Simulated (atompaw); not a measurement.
**Logarithmic derivatives: Th, PAW (atompaw)**

* Element: thorium (Th)
* Generator: atompaw 4.2.0.5
* Type: PAW
* Functional: PBEsol
* Relativity: scalar-relativistic
* Frozen core: [Xe] 4f14 5d10
* Valence charge: 12
* Reference configuration: 5f0 6s2 6p6 6d3 7s1 7p0
* Partial waves: 6s (bound): rc 2.10 bohr; 7s (bound): rc 3.00 bohr; 6p (bound): rc 3.00 bohr; 7p (bound, empty): rc 3.00 bohr; 6d (bound): rc 3.00 bohr; 6d channel at 0.65 Ry: rc 3.00 bohr; 5f (bound, empty): rc 3.00 bohr; 5f channel at 4.35 Ry: rc 1.70 bohr
* Local potential: ultrasoft scheme with l = 4 at 0.5 Ry, radius 2.65 bohr
* Core correction: smooth core density matched at 2.65 bohr
* Augmentation charge: sinc compensation charge, radius 2.25 bohr; PAW radius 3.00 bohr; waves and projectors: custom polynom vanderbiltortho

The phase is arctan(r·u′/u) with u = r·R(r), unwrapped; energies in Ry, scanned from -5 to 5 Ry. A pole is an energy at which the radial function vanishes at the test radius. The pseudo phase is shifted by a multiple of π to meet the all-electron one at the reference energy, and phase errors are pseudo minus all-electron; the curves can meet again beyond the range given. Levels narrower than the energy grid can be missing from the lists of poles.

Q: For each channel, where are the poles, and over which energies does the pseudopotential scatter like the atom?

A:

```
channel  radius (bohr)  reference energy (Ry)  poles, all-electron      poles, pseudo  unbroken range about the reference energy with phases within 0.05 rad  phase error 1 Ry above the reference energy (rad)
      s           3.02                  -0.30          -3.22, 2.70  -3.22, 1.94, 4.83                                                              below 1.5                                             -0.030
      p           3.02                  -0.08          -1.36, 4.47        -1.36, 4.04                                                              below 4.6                                             -0.004
      d           3.02                  -0.19                 0.93               0.93                                                              below 3.3                                             -0.000
      f           3.02                  -0.21          -0.06, 4.03        -0.05, 4.04                                                              below 0.8                                             +0.049
```

Phases in the s channel:

| E (Ry) | all-electron | pseudo |
| --- | --- | --- |
| -5.00 | 1.396 | 1.395 |
| -4.52 | 1.379 | 1.378 |
| -4.04 | 1.348 | 1.347 |
| -3.56 | 1.219 | 1.217 |
| -3.08 | -1.675 | -1.676 |
| -2.60 | -1.762 | -1.764 |
| -2.12 | -1.809 | -1.810 |
| -1.64 | -1.863 | -1.864 |
| -1.16 | -1.944 | -1.946 |
| -0.68 | -2.102 | -2.103 |
| -0.20 | -2.525 | -2.525 |
| 0.28 | -3.623 | -3.644 |
| 0.76 | -4.282 | -4.313 |
| 1.24 | -4.502 | -4.540 |
| 1.72 | -4.604 | -4.663 |
| 2.20 | -4.666 | -4.779 |
| 2.68 | -4.711 | -5.114 |
| 3.16 | -4.747 | -7.468 |
| 3.64 | -4.782 | -7.724 |
| 4.12 | -4.819 | -7.797 |
| 4.60 | -4.864 | -7.838 |

The atompaw run behind this took 10 s (wall time) on one thread (processor not recorded).
